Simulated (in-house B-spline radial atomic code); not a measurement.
Atomic self-consistent-field run: F IV (F3+). Computed with a B-spline radial code for spherical atoms: non-relativistic PBEsol, spin-polarised, spherical fractional occupations, point nucleus.

In the input, 3d5,1 would mean five up and one down electron.

Command:
```bash
python run_scf.py task.json out
```
Settings:
```
Z                9
configuration    1s2 2s2 2p0,2
hamiltonian      nr
method           pbesol
spin_polarised   True
```

Output (hartree, bohr):
```
 radial grid: 39 intervals, B-splines of order 8, outer radius 10.8108 bohr

 iter        energy (Eh)    residual
    1         -93.640608    2.36e-01
    2         -95.021497    8.71e-02
    3         -95.109640    3.35e-02
    4         -95.122764    1.29e-02
    5         -95.124718    2.85e-03
    6         -95.124874    6.61e-05
    7         -95.124874    1.44e-06
    8         -95.124874    5.64e-08

 total energy                       -95.12487
 kinetic                              94.9481
 electron-nucleus                   -213.0921
 Hartree                              31.2137
 exchange-correlation                 -8.1946

 orbital      occ     eigenvalue          <r>       <r^2>       <1/r>     <1/r^2>       <r^4>       r_max
 1s up      1.000       -27.0644     0.176264   0.0418851     8.61682      150.62  0.00456386      0.1147
 1s down    1.000       -27.1515     0.176866   0.0422027     8.59547      150.02  0.00464142      0.1149
 2s up      1.000        -3.2093     0.890053    0.939044     1.63201     11.0551     1.57691      0.7252
 2s down    1.000        -3.4170     0.872392    0.900118     1.67113     11.6231     1.43356      0.7164
 2p down    2.000        -2.7543     0.819139    0.828888     1.58073     3.48134     1.41535      0.6195
```

Time taken, with all properties: 0.02 s on 1 thread of Arm Neoverse V2, with other jobs on the host.
